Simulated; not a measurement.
The numbers below are computed, except where a source is named.
The selenium ion Se+, 33 electrons, occupied as [Ar] 3d10 4s2 4p2 4d1 (not the ground configuration).

Code: a radial shooting solver on a logarithmic mesh with Libxc functionals. Model: scalar-relativistic Kohn-Sham, TASK exchange with Perdew-Wang LDA correlation, spin-polarised, spherical densities, finite nucleus; open shells are filled with parallel spins first; meta-GGA in the generalised Kohn-Sham scheme; Fermi nuclear charge, rms radius 4.14 fm.

Energy parts (hartree):
| part | energy |
|---|---|
| total | -2428.77886 |
| kinetic | 2477.75843 |
| electron-nucleus | -5839.05320 |
| Hartree | 1019.47737 |
| exchange-correlation | -86.96146 |

Orbitals (lengths in bohr, moments of r in powers of bohr; r(max) is where P^2 peaks; r(90%) holds 90 % of the orbital's charge):
orbital  occ.  eigenvalue (hartree)       <r^4>   <1/r>  r(90%)   r(max)
1s up       1             -461.4026  0.00001777   34.53  0.0789  0.02881
1s down     1             -461.3959  0.00001777   34.53  0.0789  0.02881
2s up       1             -60.21073    0.003578   7.637   0.304   0.1645
2s down     1             -60.20657    0.003578   7.637   0.304   0.1645
2p up       3             -52.99770    0.002603   7.470   0.280   0.1317
2p down     3             -52.99056    0.002603   7.470   0.280   0.1317
3s up       1              -8.65572      0.2328   2.491   0.858   0.5028
3s down     1              -8.65110      0.2326   2.489   0.858   0.5030
3p up       3              -6.37030      0.2869   2.338   0.903   0.5008
3p down     3              -6.36429      0.2851   2.337   0.902   0.5010
3d up       5              -2.57343      0.5581   2.035    1.04   0.4538
3d down     5              -2.56029      0.5270   2.043    1.03   0.4538
4s up       1              -1.19905       18.85  0.7606    2.58    1.500
4s down     1              -1.06312       17.73  0.7811    2.54    1.480
4p up       2              -0.73329       37.59  0.6390    3.07    1.722
4d up       1              -0.16114       490.3  0.3699    5.80    2.630

The highest occupied level is 4d up at -4.385 eV. Spin moment in Bohr magnetons: 3. Summed over all electrons, <r^2> = 40.51 bohr^2, which gives a Langevin (diamagnetic) susceptibility term of -32.1 x 10^-6 cm^3/mol.

Empty levels of this run are not shown, since the potential may be unsettled where no density lies.

Time and hardware: the calculation behind this took 0.25 s of wall time on one thread (processor not recorded).
